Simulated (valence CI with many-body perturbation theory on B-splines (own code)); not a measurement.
Forbidden lines of No⁹⁵⁺

Level of theory: configuration interaction combined with many-body perturbation theory (CI+MBPT): five valence electrons over a frozen Dirac-Fock core [He], a basis of 11 s, 11 p, 10 d, 8 f, 5 g, 2 h functions for each j, with the one-electron correlation potential Σ1, the two-electron term Σ2, the three-electron term Σ3, Breit, model QED; selected CI, second order for the rest, scaled by the run's own slope (own B-spline code, finite nucleus).

The last digits are not significant, and no measured levels were compared; by estimate large intervals hold to a few tenths of a per cent, small ones and those within an open d or f shell to about a per cent. Among the levels kept, up to 7100 cm⁻¹ of a level comes from second order outside the variational space, and about a tenth of that is noise between levels of different J, which matters for small intervals.

Lines 1 to 50 of 106 in falling wavelength, among levels below 30386 eV, chosen from the decays that carry over 1 % of a level's rate. Wavelengths and rates use the calculated energies. Electric multipoles are in the length gauge, E1 and E2 with the static RPA response of the core. Weak lines are less certain than strong ones. Lines between different terms over intervals too small for the method are left out, as are lines whose strength nearly cancels. The highest levels of a list are the least certain.

Levels are named by their leading jj configuration (3d3/2^4 stands for four electrons in 3d with j = 3/2), which in mixed levels can hold well under half, so a name can repeat and another be missing. Letters in brackets count levels of one name in rising energy.

| λ vac (nm) | Upper | Lower | Type | A (s⁻¹) | Branch % |
| --- | --- | --- | --- | --- | --- |
| 0.2814 | (2s^2 2p1/2^2 6h11/2) J=11/2 | (2s^2 2p1/2^2 4f7/2) J=7/2 | E2 | 2.32e+12 | 1.6 |
| 0.2768 | (2s^2 2p1/2^2 6h9/2) J=9/2 | (2s^2 2p1/2^2 4f5/2) J=5/2 | E2 | 2.09e+12 | 1.4 |
| 0.1857 | (2s^2 2p1/2 2p3/2^2) J=3/2 | (2s^2 2p1/2^2 2p3/2) J=3/2 | M1 | 2.44e+12 | 99.2 |
| 0.1852 | (2s^2 2p1/2 2p3/2^2) J=5/2 | (2s^2 2p1/2^2 2p3/2) J=3/2 | M1 | 4.03e+11 | 86.1 |
| 0.1852 | (2s^2 2p1/2 2p3/2^2) J=5/2 | (2s^2 2p1/2^2 2p3/2) J=3/2 | E2 | 6.49e+10 | 13.9 |
| 0.1850 | (2s^2 2p1/2 2p3/2 3p3/2) J=5/2 [a] | (2s^2 2p1/2^2 3p3/2) J=3/2 | M1 | 1.54e+12 | 2.5 |
| 0.1849 | (2s^2 2p1/2 2p3/2 3p3/2) J=1/2 [a] | (2s^2 2p1/2^2 3p3/2) J=3/2 | M1 | 1.16e+12 | 1.9 |
| 0.1848 | (2s^2 2p1/2 2p3/2 3d5/2) J=7/2 [a] | (2s^2 2p1/2^2 3d5/2) J=5/2 | M1 | 1.40e+12 | 1.1 |
| 0.1848 | (2s^2 2p1/2 2p3/2 3p3/2) J=3/2 [a] | (2s^2 2p1/2^2 3p3/2) J=3/2 | M1 | 6.65e+11 | 1.0 |
| 0.1847 | (2s^2 2p3/2^3) J=3/2 | (2s^2 2p1/2 2p3/2^2) J=1/2 | M1 | 6.14e+11 | 8.8 |
| 0.1847 | (2s^2 2p1/2 2p3/2 3p1/2) J=1/2 | (2s^2 2p1/2^2 3p1/2) J=1/2 | M1 | 1.65e+12 | 11.9 |
| 0.1846 | (2s^2 2p1/2 2p3/2 3p1/2) J=3/2 [a] | (2s^2 2p1/2^2 3p1/2) J=1/2 | M1 | 1.14e+12 | 7.3 |
| 0.1845 | (2s^2 2p1/2 2p3/2 3d5/2) J=9/2 | (2s^2 2p1/2^2 3d5/2) J=5/2 | E2 | 3.56e+10 | 1.5 |
| 0.1837 | (2s^2 2p3/2^2 3p1/2) J=3/2 | (2s^2 2p1/2 2p3/2 3p1/2) J=3/2 [b] | M1 | 1.30e+12 | 3.8 |
| 0.1836 | (2s^2 2p1/2 2p3/2 3p3/2) J=3/2 [b] | (2s^2 2p1/2^2 3p3/2) J=3/2 | M1 | 9.95e+11 | 1.7 |
| 0.1826 | (2s^2 2p1/2 2p3/2^2) J=1/2 | (2s^2 2p1/2^2 2p3/2) J=3/2 | M1 | 1.26e+12 | 96.2 |
| 0.1826 | (2s^2 2p1/2 2p3/2^2) J=1/2 | (2s^2 2p1/2^2 2p3/2) J=3/2 | E2 | 4.98e+10 | 3.8 |
| 0.1822 | (2s^2 2p3/2^3) J=3/2 | (2s^2 2p1/2 2p3/2^2) J=5/2 | M1 | 6.40e+11 | 9.2 |
| 0.1822 | (2s^2 2p3/2^3) J=3/2 | (2s^2 2p1/2 2p3/2^2) J=5/2 | E2 | 1.06e+11 | 1.5 |
| 0.1820 | (2s^2 2p1/2 2p3/2 3p1/2) J=3/2 [b] | (2s^2 2p1/2^2 3p1/2) J=1/2 | M1 | 5.14e+11 | 1.8 |
| 0.1817 | (2s^2 2p3/2^3) J=3/2 | (2s^2 2p1/2 2p3/2^2) J=3/2 | M1 | 2.53e+12 | 36.4 |
| 0.1814 | (2s^2 2p3/2^2 3p1/2) J=5/2 | (2s^2 2p1/2 2p3/2 3p1/2) J=5/2 | M1 | 1.19e+12 | 3.6 |
| 0.1811 | (2s^2 2p3/2^2 3p1/2) J=5/2 | (2s^2 2p1/2 2p3/2 3p1/2) J=3/2 [a] | M1 | 1.21e+12 | 3.6 |
| 0.1810 | (2s^2 2p3/2^2 3p1/2) J=3/2 | (2s^2 2p1/2 2p3/2 3p1/2) J=1/2 | M1 | 1.05e+12 | 3.1 |
| 0.1810 | (2s^2 2p3/2^2 3p1/2) J=1/2 | (2s^2 2p1/2 2p3/2 3p1/2) J=3/2 [b] | M1 | 5.29e+11 | 1.6 |
| 0.1784 | (2s^2 2p3/2^2 3p1/2) J=1/2 | (2s^2 2p1/2 2p3/2 3p1/2) J=3/2 [a] | M1 | 1.22e+12 | 3.7 |
| 0.1783 | (2s^2 2p3/2^2 3p1/2) J=1/2 | (2s^2 2p1/2 2p3/2 3p1/2) J=1/2 | M1 | 8.76e+11 | 2.7 |
| 0.1357 | (2s^2 2p1/2^2 5g9/2) J=9/2 | (2s^2 2p1/2^2 3d5/2) J=5/2 | E2 | 8.65e+12 | 2.3 |
| 0.1298 | (2s^2 2p1/2^2 5g7/2) J=7/2 | (2s^2 2p1/2^2 3d3/2) J=3/2 | E2 | 8.12e+12 | 2.1 |
| 0.1161 | (2s^2 2p1/2^2 6g9/2) J=9/2 | (2s^2 2p1/2^2 3d5/2) J=5/2 | E2 | 6.36e+12 | 2.9 |
| 0.1117 | (2s^2 2p1/2^2 6g7/2) J=7/2 | (2s^2 2p1/2^2 3d3/2) J=3/2 | E2 | 6.03e+12 | 2.7 |
| 0.07567 | (2s^2 2p1/2 2p3/2 3p1/2) J=1/2 | (2s^2 2p1/2 2p3/2^2) J=1/2 | M1 | 6.02e+11 | 4.3 |
| 0.07566 | (2s^2 2p1/2 2p3/2 3p1/2) J=3/2 [a] | (2s^2 2p1/2 2p3/2^2) J=1/2 | E2 | 1.55e+12 | 10.0 |
| 0.07566 | (2s^2 2p1/2 2p3/2 3p1/2) J=3/2 [a] | (2s^2 2p1/2 2p3/2^2) J=1/2 | M1 | 3.35e+11 | 2.2 |
| 0.07562 | (2s^2 2p1/2 2p3/2 3p1/2) J=5/2 | (2s^2 2p1/2 2p3/2^2) J=1/2 | E2 | 3.48e+12 | 19.5 |
| 0.07532 | (2s^2 2p1/2^2 3p1/2) J=1/2 | (2s^2 2p1/2^2 2p3/2) J=3/2 | E2 | 1.78e+13 | 90.4 |
| 0.07532 | (2s^2 2p1/2^2 3p1/2) J=1/2 | (2s^2 2p1/2^2 2p3/2) J=3/2 | M1 | 1.81e+12 | 9.2 |
| 0.07524 | (2s^2 2p1/2 2p3/2 3p1/2) J=1/2 | (2s^2 2p1/2 2p3/2^2) J=5/2 | E2 | 3.61e+12 | 26.0 |
| 0.07522 | (2s^2 2p1/2 2p3/2 3p1/2) J=3/2 [a] | (2s^2 2p1/2 2p3/2^2) J=5/2 | M1 | 1.16e+12 | 7.5 |
| 0.07522 | (2s^2 2p1/2 2p3/2 3p1/2) J=3/2 [a] | (2s^2 2p1/2 2p3/2^2) J=5/2 | E2 | 3.30e+11 | 2.1 |
| 0.07521 | (2s^2 2p1/2 2p3/2 3p1/2) J=3/2 [b] | (2s^2 2p1/2 2p3/2^2) J=1/2 | E2 | 1.93e+12 | 6.7 |
| 0.07518 | (2s^2 2p1/2 2p3/2 3p1/2) J=5/2 | (2s^2 2p1/2 2p3/2^2) J=5/2 | E2 | 1.00e+13 | 56.4 |
| 0.07518 | (2s^2 2p1/2 2p3/2 3p1/2) J=5/2 | (2s^2 2p1/2 2p3/2^2) J=5/2 | M1 | 8.62e+11 | 4.8 |
| 0.07516 | (2s^2 2p1/2 2p3/2 3p1/2) J=1/2 | (2s^2 2p1/2 2p3/2^2) J=3/2 | E2 | 5.42e+12 | 39.0 |
| 0.07516 | (2s^2 2p1/2 2p3/2 3p1/2) J=1/2 | (2s^2 2p1/2 2p3/2^2) J=3/2 | M1 | 1.54e+12 | 11.1 |
| 0.07514 | (2s^2 2p1/2 2p3/2 3p1/2) J=3/2 [a] | (2s^2 2p1/2 2p3/2^2) J=3/2 | E2 | 1.03e+13 | 66.0 |
| 0.07510 | (2s^2 2p1/2 2p3/2 3p1/2) J=5/2 | (2s^2 2p1/2 2p3/2^2) J=3/2 | E2 | 2.51e+12 | 14.1 |
| 0.07505 | (2s^2 2p3/2^2 3p1/2) J=5/2 | (2s^2 2p3/2^3) J=3/2 | E2 | 1.24e+13 | 37.3 |
| 0.07504 | (2s^2 2p3/2^2 3p1/2) J=3/2 | (2s^2 2p3/2^3) J=3/2 | E2 | 3.58e+12 | 10.6 |
| 0.07504 | (2s^2 2p3/2^2 3p1/2) J=3/2 | (2s^2 2p3/2^3) J=3/2 | M1 | 1.82e+12 | 5.4 |

Time and hardware: the run behind this took 2 min (wall time) on one thread of Arm Neoverse V1. The host was shared with other jobs, which can slow a run.
